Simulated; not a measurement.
Values are calculated unless marked as measured or tabulated.
Cf4+, configuration [Rn] 5f8 (the NIST ground configuration). Code: a radial shooting solver on a logarithmic mesh with Libxc functionals. Model: scalar-relativistic Kohn-Sham, HCTH/407, spin-polarised, spherical densities, finite nucleus; open shells are filled with parallel spins first (spin-orbit coupling, left out, can overturn this in heavy ions); Fermi nuclear charge, rms radius 5.84 fm (estimated from 0.836 A^(1/3) + 0.57 fm).

Unscreened Slater integrals over Kohn-Sham orbitals (hartree). They are taken over the spin-up orbitals.

integral,value
"F0(5f,5f)",0.85300
"F2(5f,5f)",0.42940
"F4(5f,5f)",0.28219
"F6(5f,5f)",0.20783
"F0(5f,6p)",0.66754
"F2(5f,6p)",0.29380
"G2(5f,6p)",0.18085
"G4(5f,6p)",0.13663
"F0(5f,6s)",0.76317
"G3(5f,6s)",0.23300
"F0(6p,6p)",0.58719
"F2(6p,6p)",0.32322
"F0(6p,6s)",0.63786
"G1(6p,6s)",0.39673
"F0(6s,6s)",0.71237

Derived for the open shells (J is the average intra-shell exchange parameter used in DFT+U). 5f: F4/F2 = 0.657, F6/F2 = 0.484, J = (286 F2 + 195 F4 + 250 F6)/6435 = 0.03571 hartree.

Cost: the calculation behind this took 0.46 s on one thread (processor not recorded).
